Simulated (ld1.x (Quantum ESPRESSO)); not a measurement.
# H: TM pseudisation with PBE, non-relativistic reference atom.

hydrogen, norm-conserving Troullier–Martins (Kleinman–Bylander form), made with ld1.x (Quantum ESPRESSO) 7.5 (PBE, non-relativistic). Core none, reference 1s1. Waves: 1s (bound): rc 1.15 bohr; 2p channel at -0.2 Ry: rc 0.95 bohr. Local part: the p channel. Core correction: none.

Calculated quality:

| Item | Value |
| --- | --- |
| Cutoffs needed | 21 Ry and 40 Ry (the cutoffs (Ry, on a coarse ladder) from which the occupation-weighted sum of valence levels, in a spherical-Bessel basis at the reference potential, stays within 10 and 1 mRy of its value at 400 Ry) |
| Ghost test | no extra level below or beside the all-electron valence levels (s, p, d, f tested) (spherical-Bessel basis up to 400 Ry, 20 bohr box) |

Generation and tests took about 0.24 s on one core of a shared server CPU.
